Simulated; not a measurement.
These are PBE0-D3(BJ)/def2-SVPD // PBE-D3(BJ)/def2-SVP in values and carry that method's errors. Gas-phase values, no solvent. One relaxed conformer stands for a flexible species; it need not be the lowest.  In the def2 sets, heavy atoms carry core potentials.

Reference species: Fe(P5)2 (neutral, multiplicity 1).

```json
{
 "LUMO": "-3.02 eV",
 "HOMO": "-6.42 eV",
 "HOMO–LUMO gap": "3.41 eV"
}
```

After one change: the LUMO rises to -1.31 eV; the HOMO rises to -6.32 eV; the HOMO–LUMO gap rises to 5.01 eV.

Question: Which change was made? The new species is one of these.
A. Mg2Cp2
B. Cd2Cp2
C. dilithium silole Li2[C4H4Si]
D. diberyllocene Be2Cp2

Answer: B, Cd2Cp2
